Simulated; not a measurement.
This geometry of C2H6BBr + H2 (12 atoms, charge 0, multiplicity 1) is a first-order saddle point.

The calculation used an electronic-structure code, RKS B3LYP/def2-SVP.

```xyz
12
Properties=species:S:1:pos:R:3
B 0.218 -0.094 -0.095
Br 1.891 0.405 1.590
C -0.213 1.289 -0.710
C -0.732 -1.179 0.533
H 1.688 -0.320 0.069
H 1.178 -0.648 -0.792
H -0.846 1.101 -1.598
H 0.628 1.924 -1.027
H -0.827 1.863 0.003
H -1.379 -0.735 1.308
H -0.206 -2.037 0.977
H -1.400 -1.568 -0.258
```

(1) Which two structures does it join? (They come from a converged band through this point; their orientation in space is the band's.)

(2) How far does it lie above each of them?

Results:

(1) Bonds broken: B1–Br2, H5–H6. Bonds formed: B1–H6, Br2–H5. C2H6BBr + H2 becomes BrH + C2H7B.

First end point:

```xyz
12
Properties=species:S:1:pos:R:3
B -0.191 0.286 0.500
Br 1.392 0.535 1.617
C -0.566 1.439 -0.492
C -1.051 -1.006 0.706
H 3.090 -1.114 -0.912
H 3.316 -1.477 -1.542
H -1.200 1.097 -1.327
H 0.305 1.982 -0.889
H -1.161 2.182 0.075
H -1.988 -0.706 1.217
H -0.578 -1.791 1.311
H -1.368 -1.429 -0.264
```

Last end point:

```xyz
12
Properties=species:S:1:pos:R:3
B -0.126 -0.136 -0.328
Br 3.420 -0.082 1.274
C -0.475 1.346 -0.686
C -0.988 -1.114 0.536
H 2.446 -0.380 0.262
H 0.906 -0.589 -0.805
H -0.650 1.400 -1.780
H 0.390 2.010 -0.510
H -1.359 1.758 -0.176
H -1.877 -0.668 1.009
H -0.367 -1.595 1.315
H -1.320 -1.951 -0.111
```

(2) 25.4 kcal/mol above the first and 10.8 kcal/mol above the second. This is the barrier of this one path; another mechanism may lie lower. The orbitals stay closed-shell, which can raise the energy where a bond breaks towards radicals; this wasn't checked here.

The run took 3.7 min on 2 threads of Arm Neoverse V2, with other jobs on the host, peak memory 0.27 GiB.
